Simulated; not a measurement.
Values are calculated unless marked as measured or tabulated.
The cadmium ion Cd3+, configuration [Ar] 3d10 4s1.75 4p6 4d9 5s0.25 (fractional occupations, a model configuration).

Code: a radial shooting solver on a logarithmic mesh with Libxc functionals. Model: scalar-relativistic Kohn-Sham, PBEsol, spin-polarised, spherical densities, point nucleus; open shells are filled with parallel spins first (spin-orbit coupling, left out, can overturn this in heavy ions).

Energy parts (hartree):
| part | energy |
|---|---|
| total | -5588.68982 |
| kinetic | 5815.19967 |
| electron-nucleus | -13453.76727 |
| Hartree | 2200.37245 |
| exchange-correlation | -150.49468 |

Orbitals (lengths in bohr, moments of r in powers of bohr; <r^-3> diverges for s and p1/2; r(90%) holds 90 % of the orbital's charge):
\begin{tabular}{lrrrrrr}
orbital & occ. & eigenvalue (hartree) & <r> & r(90%) & <r^2> & <r^-3> \\ \hline
1s up & 1 & -975.7065 & 0.03041 & 0.0546 & 0.001251 & - \\
1s down & 1 & -975.7029 & 0.03041 & 0.0546 & 0.001251 & - \\
2s up & 1 & -146.0781 & 0.1317 & 0.203 & 0.02045 & - \\
2s down & 1 & -146.0674 & 0.1317 & 0.203 & 0.02045 & - \\
2p up & 3 & -131.2439 & 0.1149 & 0.187 & 0.01612 & 4065 \\
2p down & 3 & -131.2351 & 0.1149 & 0.187 & 0.01612 & 4066 \\
3s up & 1 & -28.37015 & 0.3585 & 0.528 & 0.1470 & - \\
3s down & 1 & -28.36195 & 0.3585 & 0.528 & 0.1470 & - \\
3p up & 3 & -23.50524 & 0.3572 & 0.537 & 0.1482 & 735.6 \\
3p down & 3 & -23.49632 & 0.3572 & 0.537 & 0.1481 & 735.7 \\
3d up & 5 & -15.88710 & 0.3348 & 0.529 & 0.1334 & 100.8 \\
3d down & 5 & -15.87576 & 0.3347 & 0.529 & 0.1333 & 100.8 \\
4s up & 1 & -5.28361 & 0.8739 & 1.27 & 0.8644 & - \\
4s down & 0.75 & -5.24110 & 0.8740 & 1.27 & 0.8646 & - \\
4p up & 3 & -3.84138 & 0.9492 & 1.40 & 1.029 & 128.1 \\
4p down & 3 & -3.79921 & 0.9495 & 1.40 & 1.030 & 128.0 \\
4d up & 5 & -1.75699 & 1.184 & 1.83 & 1.655 & 11.65 \\
4d down & 4 & -1.71702 & 1.187 & 1.84 & 1.664 & 11.60 \\
5s up & 0.25 & -1.21627 & 2.244 & 3.23 & 5.645 & - \\
5s down & 0 & -1.18896 & 2.255 & 3.25 & 5.699 & - \\
\end{tabular}

The highest occupied level is 5s up at -33.096 eV. Summed over all electrons, <r^2> = 26.69 bohr^2, which gives a Langevin (diamagnetic) susceptibility term of -21.1 x 10^-6 cm^3/mol.

Run on one thread of a shared host, so times are rough (Arm Neoverse N1): 0.28 s of CPU time, 0.28 s wall, 14 iterations on 2501 mesh points.
